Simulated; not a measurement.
A set of 12 reactions (isomerisation), with CCSD(T)/CBS values in kJ/mol:

| reaction | ΔE |
| --- | --- |
| `OB(F)[SiH2]S` → `FB(S)O[SiH3]` | -111.2 |
| `NCCS` → `CSCN` | 2.8 |
| `C[O][AlH][S][SiH3]` → `[AlH2][CH](S)O[SiH3]` | 264.1 |
| `OC[SiH](O)[SiH3]` → `C[SiH](O)O[SiH3]` | -346.8 |
| `B[SiH2][SiH2]CF` → `C[SiH](F)B[SiH3]` | -222.3 |
| `O[SiH]1CCC1` → `OC1([SiH3])CC1` | 237.5 |
| `CC(=N)C(C)=O` → `C=C(C)C(N)=O` | -39.2 |
| `CC(=N)C(C)=O` → `CC1=NCCO1` | -6.6 |
| `BC1=CC1F` → `C#CB(C)F` | -333.4 |
| `CNC(C)=N` → `N[C@H]1C[C@@H]1N` | 96.0 |
| `C=CBC[SiH3]` → `BC(=C)[SiH2]C` | 17.0 |
| `SC1CO[SiH2]1` → `COC([SiH3])=S` | 125.5 |

Isolated molecules relaxed with PBE0-D4/def2-TZVP; ΔE leaves out vibrations. CCSD(T)/CBS adds triple-zeta CCSD(T) − MP2 to the extrapolated MP2 energy (def2 sets, frozen cores). DFT in def2-TZVPP. Each species was taken in one conformer, which may not be the lowest. Close contacts that the SMILES don't draw, and that count in the energies: S···Al 2.50 Å in `[AlH2][CH](S)O[SiH3]`; F···B 1.84 Å in `B[SiH2][SiH2]CF`.

Give the mean, mean absolute and largest difference (level minus CCSD(T)/CBS, kJ/mol) for: PBE-D4, ωB97X-V, ωB97M-V, B2PLYP, PBE, r2SCAN, PBE0, MP2/def2-TZVPP, SCS-MP2/def2-TZVPP, CCSD/def2-TZVPP, CCSD(T)/def2-TZVPP, MP2/def2-QZVPP, SCS-MP2/def2-QZVPP, HF/CBS(def2). (Best estimate.)

The program gave:
```tsv
level	mean	mean absolute	largest
PBE-D4	5.7	18.3	47.0
ωB97X-V	2.3	7.6	28.8
ωB97M-V	1.0	3.9	13.6
B2PLYP	-1.4	4.3	-14.9
PBE	5.3	18.0	47.4
r2SCAN	1.1	8.5	25.1
PBE0	3.8	11.7	34.6
MP2/def2-TZVPP	-2.7	4.7	-14.5
SCS-MP2/def2-TZVPP	-2.5	4.2	-13.6
CCSD/def2-TZVPP	-0.4	3.0	-4.7
CCSD(T)/def2-TZVPP	-0.1	2.6	-4.9
MP2/def2-QZVPP	-2.8	6.0	-17.2
SCS-MP2/def2-QZVPP	-2.7	4.6	-16.2
HF/CBS(def2)	-5.8	14.5	-37.3
```

The largest T1 diagnostic in the set is 0.017, for `COC([SiH3])=S` (customary mark 0.02).

CCSD(T)/CBS is a level of theory with its own doubt, and the functionals carry their triple-zeta basis error, so these figures describe this set and don't rank the functionals.

Wall times of runs on species here (9 to 14 atoms): PBE-D4/def2-TZVPP single point (23 runs), 1.2 to 4.6 s each on 2 to 4 threads, plus one NVIDIA H100 GPU for one of the runs; B97M-V/def2-TZVPP single point (12 runs), 3.2 to 14 s each on 2 to 4 threads; MP2/def2-QZVPP single point (23 runs), 5.5 to 48 s each on 2 to 4 threads, plus one NVIDIA H100 GPU for one of the runs; CCSD(T)/def2-TZVPP single point (23 runs), 6.5 s to 7.8 min each on 2 to 4 threads, plus one NVIDIA H100 GPU for one of the runs. They ran on various AMD EPYC, Arm Neoverse and Intel Xeon processors (where recorded). Some hosts and some GPUs were shared, and the program was a development build.
